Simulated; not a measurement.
Values are calculated unless marked as measured or tabulated.
Cf4+, 94 electrons, occupied as [Xe] 4f14 5d10 5f8 6s1.5 6p6 7s0.5 (fractional occupations, a model configuration).

Code: a radial shooting solver on a logarithmic mesh with Libxc functionals. Model: Dirac Kohn-Sham, LDA (Slater exchange, Perdew-Wang correlation), spin-unpolarised, spherical densities, finite nucleus; open shells are shared between the two j in proportion to 2j + 1; Fermi nuclear charge, rms radius 5.84 fm (estimated from 0.836 A^(1/3) + 0.57 fm).

Energy parts (eV):
| part | energy |
|---|---|
| total | -899474.55 |
| kinetic | 1141260.92 |
| electron-nucleus | -2354501.66 |
| Hartree | 327946.76 |
| exchange-correlation | -14180.57 |

Orbitals (lengths in bohr, moments of r in powers of bohr):
| orbital | occ. | eigenvalue (eV) | <r^2> | <r> | <r^4> | small-component weight |
|---|---|---|---|---|---|---|
| 1s1/2 | 2 | -135060.8 | 0.0002184 | 0.01241 | 1.395e-07 | 1.48e-01 |
| 2s1/2 | 2 | -25893.03 | 0.003181 | 0.05120 | 0.00001828 | 3.53e-02 |
| 2p1/2 | 2 | -25067.64 | 0.002153 | 0.04102 | 0.00001020 | 3.55e-02 |
| 2p3/2 | 4 | -19807.41 | 0.003310 | 0.05209 | 0.00002158 | 2.92e-02 |
| 3s1/2 | 2 | -6703.598 | 0.02063 | 0.1337 | 0.0006489 | 1.22e-02 |
| 3p1/2 | 2 | -6317.374 | 0.01837 | 0.1250 | 0.0005416 | 1.22e-02 |
| 3p3/2 | 4 | -5085.529 | 0.02441 | 0.1448 | 0.0009333 | 1.03e-02 |
| 3d3/2 | 4 | -4471.102 | 0.01816 | 0.1244 | 0.0005804 | 1.02e-02 |
| 3d5/2 | 6 | -4230.566 | 0.01975 | 0.1301 | 0.0006752 | 9.79e-03 |
| 4s1/2 | 2 | -1805.228 | 0.09442 | 0.2889 | 0.01276 | 4.55e-03 |
| 4p1/2 | 2 | -1626.060 | 0.09324 | 0.2859 | 0.01274 | 4.46e-03 |
| 4p3/2 | 4 | -1294.470 | 0.1194 | 0.3242 | 0.02071 | 3.73e-03 |
| 4d3/2 | 4 | -1009.174 | 0.1168 | 0.3184 | 0.02090 | 3.52e-03 |
| 4d5/2 | 6 | -949.6359 | 0.1248 | 0.3294 | 0.02378 | 3.35e-03 |
| 4f5/2 | 6 | -573.4197 | 0.1142 | 0.3132 | 0.02274 | 3.01e-03 |
| 4f7/2 | 8 | -557.0946 | 0.1179 | 0.3185 | 0.02418 | 2.94e-03 |
| 5s1/2 | 2 | -450.4947 | 0.3886 | 0.5894 | 0.2110 | 1.56e-03 |
| 5p1/2 | 2 | -377.0709 | 0.4150 | 0.6077 | 0.2447 | 1.46e-03 |
| 5p3/2 | 4 | -291.9972 | 0.5315 | 0.6881 | 0.4019 | 1.20e-03 |
| 5d3/2 | 4 | -183.8307 | 0.6453 | 0.7540 | 0.6223 | 9.86e-04 |
| 5d5/2 | 6 | -171.0934 | 0.6926 | 0.7812 | 0.7181 | 9.27e-04 |
| 5f5/2 | 3.42857 | -52.9038 | 1.333 | 1.060 | 3.279 | 5.21e-04 |
| 5f7/2 | 4.57143 | -51.0155 | 1.398 | 1.085 | 3.617 | 5.00e-04 |
| 6s1/2 | 1.5 | -102.5442 | 1.790 | 1.267 | 4.529 | 4.03e-04 |
| 6p1/2 | 2 | -79.6842 | 2.153 | 1.387 | 6.690 | 3.35e-04 |
| 6p3/2 | 4 | -64.4092 | 2.858 | 1.599 | 11.76 | 2.54e-04 |
| 6d3/2 | 0 | -37.5739 | 4.823 | 2.070 | 34.86 | 1.48e-04 |
| 6d5/2 | 0 | -36.1165 | 5.178 | 2.146 | 40.01 | 1.38e-04 |
| 7s1/2 | 0.5 | -34.7052 | 8.350 | 2.747 | 95.76 | 9.75e-05 |
| 7p1/2 | 0 | -28.4187 | 10.53 | 3.082 | 152.9 | 8.02e-05 |
| 7p3/2 | 0 | -25.1427 | 13.04 | 3.430 | 232.9 | 6.82e-05 |

The highest occupied level is 7s1/2 at -34.705 eV. The configuration is held as typed, so some empty levels lie below it. The electron density at the nucleus is 1.023e+07 e/bohr^3. The density falls to 0.001 e/bohr^3 at r = 3.59 bohr. Summed over all electrons, <r^2> = 48.11 bohr^2, which gives a Langevin (diamagnetic) susceptibility term of -38.1 x 10^-6 cm^3/mol.

The calculation behind this needed 0.28 s on one thread (processor not recorded).
